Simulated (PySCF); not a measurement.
Isomers of C4H7O2P.

All values: CAM-B3LYP/def2-SVPD (PySCF) at GFN2-xTB geometries, gas phase, one conformer each. Core orbitals are frozen in the response; Δα² is half the sum of the squared differences of the principal polarisabilities.

Question: Rank by dipole moment, lowest first.
A. `[CH2:1]=[CH:2][PH:3][C:4](=[O:5])[O:6][CH3:7]` with C1–C2–P3–C4 114°, C2–P3–C4–O5 -126°, P3–C4–O6–C7 177°
B. `[CH:1]#[C:2][P@:3](=[O:4])([OH:5])[CH2:6][CH3:7]` with C2–P3–O5–H 114°, C2–P3–C6–C7 55°
C. `[CH3:1][O:2]/[CH:3]=[P:4]/[C:5]([CH3:6])=[O:7]` with C1–O2–C3–P4 180°, C3–P4–C5–C6 180°
D. `[CH3:1][O:2][C:3]1=[C:4]([CH3:5])[P@@H:6]1=[O:7]` with C1–O2–C3–C4 174°

Answer: C (1.47 D), A (2.32 D), B (3.21 D), D (3.87 D).

Question: Rank by HOMO–LUMO gap, lowest first.
A. `[CH2:1]=[CH:2][PH:3][C:4](=[O:5])[O:6][CH3:7]` with C1–C2–P3–C4 114°, C2–P3–C4–O5 -126°, P3–C4–O6–C7 177°
B. `[CH3:1][O:2][C:3]1=[C:4]([CH3:5])[P@@H:6]1=[O:7]` with C1–O2–C3–C4 174°
C. `[CH3:1][O:2]/[CH:3]=[P:4]/[C:5]([CH3:6])=[O:7]` with C1–O2–C3–P4 180°, C3–P4–C5–C6 180°
D. `[CH3:1][O:2][CH2:3][CH2:4][P:5]=[C:6]=[O:7]` with C1–O2–C3–C4 -164°, O2–C3–C4–P5 52°, C3–C4–P5–C6 -31°
E. `[CH:1]#[C:2][P@:3](=[O:4])([OH:5])[CH2:6][CH3:7]` with C2–P3–O5–H 114°, C2–P3–C6–C7 55°

Answer: C (7.07 eV), D (7.39 eV), A (8.92 eV), B (9.66 eV), E (10.33 eV).

Question: Rank by HOMO energy, highest first.
A. `[CH2:1]=[CH:2][PH:3][C:4](=[O:5])[O:6][CH3:7]` with C1–C2–P3–C4 114°, C2–P3–C4–O5 -126°, P3–C4–O6–C7 177°
B. `[CH3:1][O:2][CH2:3][CH2:4][P:5]=[C:6]=[O:7]` with C1–O2–C3–C4 -164°, O2–C3–C4–P5 52°, C3–C4–P5–C6 -31°
C. `[CH:1]#[C:2][P@:3](=[O:4])([OH:5])[CH2:6][CH3:7]` with C2–P3–O5–H 114°, C2–P3–C6–C7 55°
D. `[CH3:1][O:2][C:3]1=[C:4]([CH3:5])[P@@H:6]1=[O:7]` with C1–O2–C3–C4 174°
E. `[CH3:1][O:2]/[CH:3]=[P:4]/[C:5]([CH3:6])=[O:7]` with C1–O2–C3–P4 180°, C3–P4–C5–C6 180°

Answer: B (-7.31 eV), E (-7.85 eV), A (-8.25 eV), D (-8.73 eV), C (-9.69 eV).

All values together:

| SMILES | μ (D) | HOMO (eV) | LUMO (eV) | α (Å³) | Δα (Å³) |
| --- | --- | --- | --- | --- | --- |
| CO/C=P/C(C)=O | 1.47 | -7.85 | -0.78 | 13.10 | 9.05 |
| COC1=C(C)[P@@H]1=O | 3.87 | -8.73 | 0.93 | 11.48 | 3.84 |
| C#C[P@](=O)(O)CC | 3.21 | -9.69 | 0.64 | 10.92 | 3.24 |
| C=CPC(=O)OC | 2.32 | -8.25 | 0.67 | 12.20 | 4.41 |
| COCCP=C=O | 3.87 | -7.31 | 0.08 | 12.19 | 4.80 |

Conformers: `[CH3:1][O:2]/[CH:3]=[P:4]/[C:5]([CH3:6])=[O:7]` with C1–O2–C3–P4 180°, C3–P4–C5–C6 180°; `[CH3:1][O:2][C:3]1=[C:4]([CH3:5])[P@@H:6]1=[O:7]` with C1–O2–C3–C4 174°; `[CH:1]#[C:2][P@:3](=[O:4])([OH:5])[CH2:6][CH3:7]` with C2–P3–O5–H 114°, C2–P3–C6–C7 55°; `[CH2:1]=[CH:2][PH:3][C:4](=[O:5])[O:6][CH3:7]` with C1–C2–P3–C4 114°, C2–P3–C4–O5 -126°, P3–C4–O6–C7 177°; `[CH3:1][O:2][CH2:3][CH2:4][P:5]=[C:6]=[O:7]` with C1–O2–C3–C4 -164°, O2–C3–C4–P5 52°, C3–C4–P5–C6 -31°.

Time and hardware: 5 timed runs behind this (TDDFT CAM-B3LYP/def2-SVPD; inputs of 14 atoms) needed 27 s to 1.8 min of wall time each (median 74 s), on one thread (processor not recorded).
